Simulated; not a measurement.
Basis-set extrapolation for `BN=CC` (PBE0-D4/def2-TZVP geometry, frozen core). Multiplicity 1, RHF reference.

```json
{"": "HF", "def2-TZVPP": "-158.424005", "def2-QZVPP": "-158.431549"}
{"": "MP2 correlation", "def2-TZVPP": "-0.639393", "def2-QZVPP": "-0.680913"}
{"": "CCSD(T) correlation", "def2-TZVPP": "-0.705000", "def2-QZVPP": "not run"}
```

Energies in hartree. Use E(X) = E(∞) + A·exp(−7.88·√X) for Hartree–Fock and E(X) = E(∞) + B·X^(−2.97) for correlation, with X = 3 and 4, and add CCSD(T) minus MP2 of the smaller set to the MP2 limit.

Problem. What is the CCSD(T) energy at the basis-set limit?

Solution. HF limit: -158.431549 + (-0.007544) × 0.13774 = -158.43259. MP2 limit: -0.680913 + (-0.041520) × 0.74074 = -0.71167. Higher-order term: -0.705000 − (-0.639393) = -0.06561. Total: -159.20987 hartree, 2.20 eV below CCSD(T)/def2-TZVPP.

Wall-clock times of runs on this molecule (10 atoms): PBE0-D4/def2-TZVPP single point, 2 s; PBE0-D4/def2-TZVP vibrational analysis, 1.7 min. They ran on 2 threads of Arm Neoverse V2. The hosts were shared, so the times are rough. The program was a development build.
